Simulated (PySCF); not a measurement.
PySCF was given this input:
```python
from pyscf import gto, scf, dft

mol = gto.Mole()
mol.atom = '''
    Cl    2.23083293    0.17830076    0.00166627
    C     0.50565329    0.04041467    0.00037769
    C    -0.27011462    1.18803954    0.01931055
    C    -1.64922549    1.07045173    0.01816171
    C    -2.24493585   -0.17942795   -0.00167681
    C    -1.45823275   -1.31881734   -0.02048276
    C    -0.07795243   -1.21585902   -0.01957054
    H     0.20129330    2.15822886    0.03470485
    H    -2.25874719    1.96145975    0.03286497
    H    -3.32098418   -0.26543181   -0.00248054
    H    -1.91846938   -2.29532648   -0.03598506
    H     0.54159475   -2.09885305   -0.03414996
'''
mol.basis = 'def2-svp'
mol.verbose = 4
mol.build()

mf = dft.RKS(mol)
mf.xc = 'm062x'
mf.kernel()
```

Task: Give the HOMO energy at the level M062X/def2-SVP (PySCF).

Result: -8.19 eV

Task: What is the computed dipole moment (M062X/def2-SVP)?

Result: 1.65 D

Task: Estimate the Mulliken (on the basis functions themselves) charges in atom order that M062X/def2-SVP returns for this input.

Result: Cl1 -0.10, C2 0.02, C3 0.01, C4 -0.02, C5 0.00, C6 -0.02, C7 0.01, H8 0.02, H9 0.02, H10 0.02, H11 0.02, H12 0.02

Task: Roughly what does it cost on one core?

Result: very roughly 19 core-seconds.
